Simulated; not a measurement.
Ionisation ladder of molybdenum, from Mo I to Mo VI. Each ion is in the ground configuration listed by NIST, and IE = E(next ion) - E(this ion). Method: Dirac Kohn-Sham, BLYP, spin-unpolarised, spherical densities, finite nucleus; open shells are shared between the two j in proportion to 2j + 1; Fermi nuclear charge, rms radius 4.4091 fm; computed with a radial shooting solver on a logarithmic mesh with Libxc functionals.

| species | configuration | IE, Delta-SCF (eV) | -e(HOMO) (eV) | HOMO | IE, NIST (eV) | kind | error (eV) |
|---|---|---|---|---|---|---|---|
| Mo I | [Kr] 4d5 5s1 | 6.935 | 3.554 | 4d5/2 | 7.092 | exp. | -0.157 |
| Mo II | [Kr] 4d5 | 15.401 | 10.283 | 4d5/2 | 16.2 | semi-emp. | -0.759 |
| Mo III | [Kr] 4d4 | 26.652 | 20.651 | 4d5/2 | 27.1 | semi-emp. | -0.478 |
| Mo IV | [Kr] 4d3 | 39.387 | 32.684 | 4d5/2 | 40.3 | semi-emp. | -0.943 |
| Mo V | [Kr] 4d2 | 53.341 | 46.048 | 4d5/2 | 54.42 | semi-emp. | -1.076 |
| Mo VI | [Kr] 4d1 | 68.347 | 60.534 | 4d5/2 | 68.827 | exp. | -0.480 |

Reference values: NIST Atomic Spectra Database (exp. = measured, semi-emp. = semi-empirical, theory = theoretical value adopted there). Errors are taken from the NIST values before rounding. The ionisation energy per charge of the ion left behind rises most, in proportion, at Mo III ([Kr] 4d4), from 7.701 to 8.884 eV. Against the entries that are not theoretical the mean signed error is -2.3 % and the largest -4.7 %. Spin polarisation and multiplet splitting are left out, so open shells lie too high by an amount that depends on their filling. Sharing an open shell by 2j + 1 raises it above the true ground level by a part of the spin-orbit splitting, which enters the differences from NIST.

Beside tabulated values, note that spin-unpolarised runs miss the spin-polarisation part of the exchange energy of open shells.

Timing: 7 timed runs behind this took 0.09 to 3.1 s of wall time each (median 0.11 s), on one thread (processor not recorded).
